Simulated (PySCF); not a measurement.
## Correlation energy of Pb (lead, neutral)

[Xe] 4f14 5d10 6s2 6p1 7s1, high-spin 3P determinant (an excited configuration). Calculation: PySCF 2.14, in aug-cc-pVTZ-PP with one added diffuse shell each of d, f type with ECP60MDF (6s5p5d3f, 67 functions); scalar relativity through the core potential. Frozen: 5s2 5p6 5d10; 4 electrons correlated.

```json
{"level": "CCSD", "correlation energy (mhartree)": "-43.87"}
{"level": "(T)", "correlation energy (mhartree)": "-1.01"}
{"level": "CCSD(T)", "correlation energy (mhartree)": "-44.88"}
```

Diagnostics: T1 = 0.013, D1 = 0.0307, largest double amplitude 0.064.

Spin-orbit coupling, absent here, splits the open shell strongly. The outer electron is Rydberg-like, and this basis confines it to a smaller radius and binds it less than a complete one would.

Cost of the coupled-cluster step: roughly 3 core-seconds, for 4 correlated electrons.
